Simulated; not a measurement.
`c1sc(-c2sc(-c3sc(-c4sc(-c5scc6c5OCCO6)c5c4OCCO5)c4c3OCCO4)c3c2OCCO3)c2c1OCCO2`. Total charge 0; triplet. Geometry r2SCAN-D4/def2-SVP, that of the neutral singlet; atoms count from 1.

```xyz
67

C     0.610    2.026    8.637
S     0.912    3.140    7.348
C     0.695    1.906    6.121
C     0.822    2.170    4.719
S     0.598    0.933    3.499
C     0.882    2.056    2.183
C     0.824    1.624    0.816
S    -0.346    0.428    0.295
C     0.225    0.464   -1.362
C    -0.330   -0.356   -2.393
S     0.241   -0.319   -4.051
C    -0.933   -1.510   -4.572
C    -0.986   -1.954   -5.938
S    -0.717   -0.854   -7.272
C    -0.910   -2.098   -8.453
C    -1.192   -3.305   -7.855
C    -1.225   -3.231   -6.426
O    -1.417   -4.325   -5.642
C    -1.247   -5.539   -6.364
C    -1.964   -5.476   -7.698
O    -1.392   -4.470   -8.528
C    -1.715   -1.915   -3.500
C    -1.367   -1.275   -2.280
O    -2.015   -1.521   -1.109
C    -3.270   -2.167   -1.311
C    -3.134   -3.293   -2.319
O    -2.751   -2.787   -3.592
C     1.258    1.388   -1.477
C     1.604    2.031   -0.259
O     2.639    2.907   -0.171
C     3.020    3.409   -1.447
C     3.159    2.280   -2.450
O     1.905    1.631   -2.649
C     1.149    3.323    2.685
C     1.124    3.379    4.105
O     1.348    4.528    4.800
C     1.225    5.687    3.980
C     1.945    5.486    2.661
O     1.354    4.426    1.920
C     0.402    0.694    6.734
C     0.351    0.764    8.158
O     0.082   -0.326    8.927
C    -0.486   -1.391    8.170
C     0.281   -1.608    6.879
O     0.184   -0.458    6.043
H     0.634    2.349    9.677
H    -0.814   -1.893   -9.518
H    -1.660   -6.341   -5.734
H    -0.169   -5.732   -6.529
H    -1.867   -6.427   -8.243
H    -3.038   -5.264   -7.535
H    -4.014   -1.431   -1.670
H    -3.588   -2.550   -0.331
H    -2.383   -4.026   -1.965
H    -4.096   -3.808   -2.460
H     2.268    4.139   -1.803
H     3.981    3.926   -1.308
H     3.905    1.546   -2.090
H     3.475    2.660   -3.432
H     1.663    6.522    4.547
H     0.155    5.900    3.795
H     1.872    6.388    2.036
H     3.014    5.263    2.846
H    -0.441   -2.288    8.805
H    -1.545   -1.167    7.941
H     1.344   -1.818    7.103
H    -0.139   -2.449    6.308
```

Single mean-field runs in def2-SVP are fitted with def2-universal-jkfit. At PBE0-D4/def2-SVP a singlet of charge 0 lies 1.90 eV below the triplet at the same geometry.

Question: Estimate the Mulliken populations of the heavy atoms from the PBE0/def2-SVP orbitals of the program.

Answer: 
| atom | charge (e) | spin (α − β) |
| --- | --- | --- |
| C1 | -0.18 | 0.14 |
| S2 | 0.14 | 0.01 |
| C3 | -0.15 | -0.08 |
| C4 | -0.13 | 0.23 |
| S5 | 0.17 | 0.03 |
| C6 | -0.20 | -0.05 |
| C7 | -0.17 | 0.37 |
| S8 | 0.15 | 0.04 |
| C9 | -0.11 | 0.26 |
| C10 | -0.13 | 0.06 |
| S11 | 0.15 | 0.03 |
| C12 | -0.18 | 0.36 |
| C13 | -0.21 | -0.09 |
| S14 | 0.12 | 0.02 |
| C15 | -0.17 | 0.14 |
| C16 | 0.16 | -0.06 |
| C17 | 0.21 | 0.13 |
| O18 | -0.33 | 0.02 |
| C19 | 0.13 | 0.00 |
| C20 | 0.13 | 0.00 |
| O21 | -0.35 | 0.00 |
| C22 | 0.22 | -0.11 |
| C23 | 0.11 | 0.23 |
| O24 | -0.35 | 0.04 |
| C25 | 0.14 | 0.00 |
| C26 | 0.13 | 0.00 |
| O27 | -0.33 | 0.00 |
| C28 | 0.10 | 0.13 |
| C29 | 0.22 | -0.02 |
| O30 | -0.33 | 0.01 |
| C31 | 0.13 | 0.00 |
| C32 | 0.14 | 0.00 |
| O33 | -0.35 | 0.03 |
| C34 | 0.22 | 0.16 |
| C35 | 0.11 | -0.09 |
| O36 | -0.36 | 0.00 |
| C37 | 0.14 | 0.00 |
| C38 | 0.13 | 0.00 |
| O39 | -0.33 | 0.02 |
| C40 | 0.13 | 0.12 |
| C41 | 0.20 | -0.06 |
| O42 | -0.35 | 0.00 |
| C43 | 0.13 | 0.00 |
| C44 | 0.14 | 0.00 |
| O45 | -0.35 | 0.02 |
Mulliken values depend strongly on the basis.

Question: Where does the spin sit?

Answer: Summed by element: C 1.75, S 0.14, O 0.11, H 0.00, of 2 unpaired in all. Largest on single atoms: C7 0.37, C12 0.36, C9 0.26.

Question: And the Mayer bond orders between heavy atoms (over 0.3, the first 40 of 54)?

Answer: C1–S2 1.11 (1.73 Å); C1–C41 1.50 (1.38 Å); S2–C3 1.12 (1.75 Å); C3–C4 1.25 (1.43 Å); C3–C40 1.41 (1.39 Å); C4–S5 1.08 (1.75 Å); C4–C35 1.40 (1.39 Å); S5–C6 1.06 (1.75 Å); C6–C7 1.25 (1.43 Å); C6–C34 1.38 (1.39 Å); C7–S8 1.04 (1.75 Å); C7–C29 1.30 (1.39 Å); S8–C9 1.03 (1.75 Å); C9–C10 1.45 (1.43 Å); C9–C28 1.22 (1.39 Å); C10–S11 1.04 (1.75 Å); C10–C23 1.26 (1.39 Å); S11–C12 1.06 (1.75 Å); C12–C13 1.15 (1.44 Å); C12–C22 1.38 (1.39 Å); C13–S14 1.12 (1.75 Å); C13–C17 1.45 (1.39 Å); S14–C15 1.12 (1.73 Å); C15–C16 1.51 (1.38 Å); C16–C17 1.18 (1.43 Å); C16–O21 1.08 (1.36 Å); C17–O18 1.12 (1.36 Å); O18–C19 0.94 (1.42 Å); C19–C20 1.06 (1.52 Å); C20–O21 0.94 (1.42 Å); C22–C23 1.28 (1.42 Å); C22–O27 1.12 (1.36 Å); C23–O24 1.10 (1.36 Å); O24–C25 0.93 (1.43 Å); C25–C26 1.06 (1.52 Å); C26–O27 0.94 (1.42 Å); C28–C29 1.34 (1.42 Å); C28–O33 1.10 (1.36 Å); C29–O30 1.12 (1.36 Å); O30–C31 0.94 (1.42 Å).
